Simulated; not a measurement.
Reaction (substitution at a C–O bond): `CO[SiH](O)S` + `[OH][SnH]([OH])[Cl]` → `C[O][SnH]([OH])[Cl]` + `O[SiH](O)S`

Program: an electronic-structure code. Geometries: PBE0-D4/def2-TZVP. ΔE: electronic, gas phase. CCSD(T)/CBS adds triple-zeta CCSD(T) − MP2 to the extrapolated MP2 energy (def2 sets, frozen cores). DFT in def2-TZVPP. B3LYP here is the variant with VWN-RPA as its local correlation; programs differ in this. Elements past krypton have def2 core potentials. For Sn outer-core shells are correlated without core-valence functions, which leaves a few kJ/mol of doubt a bond. One conformer a species, not always the lowest.

| level | ΔE (eV) |
| --- | --- |
| r2SCAN-D4 | 0.05 |
| PBE0-D4 | 0.06 |
| ωB97X-V | 0.07 |
| B3LYP | 0.06 |
| MP2/def2-TZVPP | 0.05 |
| CCSD(T)/def2-TZVPP | 0.05 |
| SCS-MP2/def2-QZVPP | 0.05 |
| HF/CBS(def2) | 0.08 |

Question: What does CCSD(T)/CBS give? (An estimate is asked.)

Answer: Computed: +0.04 eV. The listed levels differ from it by 0.01, 0.02, 0.03, 0.02, 0.01, 0.01, 0.01, 0.04 eV.

Largest T1 diagnostic among the species: 0.013.

CCSD(T)/CBS has its own doubt, a few kJ/mol and more with outer-core shells, so smaller differences from it don't rank the levels.

Wall-clock times of runs on species here (7 to 11 atoms): PBE0-D4/def2-TZVPP single point (4 runs), 3 to 7.5 s each on 2 to 4 threads; PBE0-D4/def2-TZVP vibrational analysis (2 runs), 1.8 min each on 2 threads. They ran on AMD EPYC 7R13 or Arm Neoverse V1 (where recorded). Some hosts were shared with other jobs. The program was a development build.
